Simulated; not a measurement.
Mulliken charges of C3H2F4 (`F/C=C\C(F)(F)F`) from ωB97M-V/def2-TZVPP (PBE0-D4/def2-TZVP geometry).

```tsv
atom	x (Å)	y (Å)	z (Å)	charge (e)
F1	1.323	-1.630	-0.122	-0.163
C2	0.416	-1.144	0.709	0.118
C3	-0.287	-0.046	0.497	-0.214
C4	-0.222	0.859	-0.683	0.502
F5	-1.408	0.903	-1.311	-0.166
F6	0.053	2.115	-0.296	-0.167
F7	0.694	0.507	-1.582	-0.155
H8	0.305	-1.750	1.601	0.115
H9	-1.002	0.245	1.256	0.129
```

Q: By hand: the dipole of these point charges (1 e Å = 4.8032 D).

A: Σ q r = (-0.193, -0.180, 0.513) e Å, of length 0.577 e Å = 2.77 D.

Q: How does the dipole of the full density compare? (Estimate.)

A: Computed: (-0.120, -0.277, 0.515) e Å, 2.87 D; the point charges give 0.97 times that, at 12° from its direction.

Point charges leave out the atoms' own dipoles, such as those of lone pairs, and Mulliken's split depends on the basis, so the close match here is no proof of good charges.

Wall-clock times of runs on this molecule (9 atoms): PBE0-D4/def2-TZVPP single point, 1.4 s; wB97M-V/def2-TZVPP single point, 4.7 s; PBE0-D4/def2-TZVP relaxation, 12 s. They ran on 4 threads of Intel Xeon Platinum 8581C. The hosts were shared with other jobs. The program was a development build.
